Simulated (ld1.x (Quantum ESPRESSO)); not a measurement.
# Pseudopotential generation for Yb: PAW, LDA (PZ), scalar-relativistic.

ytterbium (Yb), PAW, made with ld1.x (Quantum ESPRESSO) 7.5 (LDA (PZ), scalar-relativistic). Core [Kr] 4d10 4f14, reference 5s2 5p6 5d1 6s1 6p0. Waves: 5s (bound): rcut 1.85, rcutus 2.50 bohr; 6s (bound): rcut 1.85, rcutus 2.50 bohr; 5p (bound): rcut 1.95, rcutus 2.20 bohr; 6p (bound, empty): rcut 1.95, rcutus 2.20 bohr; 5d (bound): rcut 2.40, rcutus 3.15 bohr; 5d channel at 2.9 Ry: rcut 2.40, rcutus 3.15 bohr. Local part: all-electron potential smoothed inside 1.90 bohr (lloc = -1). Core correction: Bessel-smoothed model core, default radius (core density twice the valence density). Augmentation charge: PSQ, inside the norm-conserving radii.

All-electron outer shells of the reference configuration (LDA (PZ), scalar-relativistic, ld1.x):

```tsv
shell	level (eV)	outermost node (bohr)	outermost maximum (bohr)
4d	-177.47	0.24	0.49
5s	-54.70	0.58	1.07
5p	-27.23	0.62	1.24
6s	-4.12	1.47	3.24
4f	-2.92	–	0.49
6p	-1.31	1.82	4.78
5d	-0.82	0.70	2.20
```

(1) Is the overlap operator S = 1 + Σ q|β⟩⟨β| positive definite (Bessel basis up to 400 Ry)?

## Answers

(1) No: its lowest eigenvalue is -0.299, in the p channel, so the generalised eigenproblem breaks down once the basis is large enough.

Its largest configuration-test error is -0.1 meV (5s2 5p6 5d0 6s2 6p0). Test run stopped at test 2 of 9 (negative rho).

The ghost test of this file was not conclusive. Its overlap operator is not positive definite in a basis up to 400 Ry (lowest eigenvalue s -0.03, p -0.30), so the file is unfit for use: the generalised eigenproblem breaks down once the basis is large enough, and its test numbers describe a broken file.

Run time: the calculation behind this took 1.8 s on one thread (processor not recorded).
